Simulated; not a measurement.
Reactions of CH₇AlB₂ (`B[CH](B)[AlH2]`).

Program: an electronic-structure code. Geometries: PBE0-D4/def2-TZVP. ΔE: electronic, gas phase. CCSD(T)/CBS adds triple-zeta CCSD(T) − MP2 to the extrapolated MP2 energy (def2 sets, frozen cores). This one scheme is used for every species, atoms too. Functionals use def2-TZVPP. B3LYP here is the variant with VWN-RPA as its local correlation; programs differ in this. Open shells (•) are unrestricted, without spin–orbit coupling. Spin–orbit coupling would lower the free atoms: a little for Al, B, C. For Ga, Ge outer-core shells are correlated without core-valence functions, so the limit isn't a true one: a few kJ/mol of doubt a bond, and 10 to 20 or more in all where bonds break to atoms. Scalar relativity is left out up to krypton. Each species was taken in one conformer, which may not be the lowest. Close contacts that the SMILES don't draw, and that count in the energies: H···Al 2.01 Å in `B[CH](B)[AlH2]`.

```
                                                                       reaction  HF/CBS(def2) (kJ/mol)  ωB97X-V (kJ/mol)  B3LYP-D4 (kJ/mol)  MP2/CBS(def2) (kJ/mol)  CCSD(T)/CBS(def2) (kJ/mol)
`B[CH](B)[AlH2]` + `[CH2]1[NH][AlH]1` → `[BH2][Al]1[CH2][NH]1` + `B[CH2][AlH2]`                     49                79                 73                      91                          82
                             `B[CH](B)[AlH2]` + `SBS` → `BSBS` + `B[CH2][AlH2]`                    -46               -18                -24                     -19                         -18
                     `B[CH](B)[AlH2]` + `COC(O)S` → `BSC(O)OC` + `B[CH2][AlH2]`                    -67               -50                -61                     -50                         -50
              `B[CH](B)[AlH2]` + `[NH2][GeH3]` → `B[NH][GeH3]` + `B[CH2][AlH2]`                   -119               -90                -98                     -86                         -87
              `B[CH](B)[AlH2]` + `[NH2][AlH2]` → `B[NH][AlH2]` + `B[CH2][AlH2]`                   -103               -70                -76                     -65                         -66
                              `B[CH](B)[AlH2]` + `BN` → `B[CH]([AlH2])BN` + BH₃                     20                30                 31                      31                          32
                             `B[CH](B)[AlH2]` + SiH₄ → `BC(B)[SiH3]` + `[AlH3]`                     31                49                 50                      52                          52
                                      `B[CH](B)[AlH2]` → Al• + 2 B• + C• + 7 H•                   2900              3707               3705                    3710                        3680
                    `B[CH](B)[AlH2]` + `[OH][GaH2]` → `[AlH2][O][GaH2]` + `BCB`                   -135               -81                -86                     -74                         -74
                     `B[CH](B)[AlH2]` + `N[SiH2]S` → `N[SiH2][S][AlH2]` + `BCB`                    -91               -57                -59                     -55                         -53
```

Largest T1 diagnostic: 0.018, for Al•.

Wall times of runs on species here (4 to 13 atoms): PBE0-D4/def2-TZVPP single point (23 runs), 0.35 to 5.5 s each on 2 to 4 threads, plus one NVIDIA H100 GPU for one of the runs; B3LYP-D4/def2-TZVPP single point (23 runs), 0.5 to 8.5 s each on 2 to 4 threads, plus one NVIDIA H100 GPU for one of the runs; wB97X-V/def2-TZVPP single point (23 runs), 1.3 to 15 s each on 2 to 4 threads, plus one NVIDIA H100 GPU for one of the runs; PBE0-D4/def2-TZVP relaxation (23 runs), 1.1 s to 3.4 min each on 2 to 4 threads, plus one NVIDIA H100 GPU for one of the runs; CCSD(T)/def2-TZVPP single point (23 runs), 0.85 s to 7.7 min each on 2 to 4 threads, plus one NVIDIA H100 GPU for one of the runs; PBE0-D4/def2-TZVP vibrational analysis (20 runs), 3.5 s to 3.6 min each on 2 threads. They ran on various AMD EPYC, Arm Neoverse and Intel Xeon processors (where recorded). Some hosts and some GPUs were shared with other jobs. The program was a development build.
